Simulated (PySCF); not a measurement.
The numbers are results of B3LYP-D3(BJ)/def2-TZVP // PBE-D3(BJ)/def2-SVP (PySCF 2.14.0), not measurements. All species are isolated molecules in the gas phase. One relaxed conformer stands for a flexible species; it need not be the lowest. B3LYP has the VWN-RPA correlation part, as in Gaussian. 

Reference species: [Au(CO)(CN)] (neutral, multiplicity 1).

```yaml
HOMO: -8.69 eV
LUMO: -3.30 eV
mean_distance_from_the_central_atom_to_its_bonded_neighbours: 1.962 Å
coordination_number: 2
```

Changed species: [Au(H2O)(F)] (L = H2O, X = F; the reference has L = CO, X = CN).

### Question
Predict the effect on the HOMO, LUMO, mean distance from the central atom to its bonded neighbours and coordination number.

### Answer
the HOMO increases by 1.34 eV, to -7.35 eV; the LUMO rises by 1.30 eV, to -2.00 eV; the mean distance from the central atom to its bonded neighbours increases by 0.066 Å, to 2.028 Å; the coordination number stays essentially unchanged.
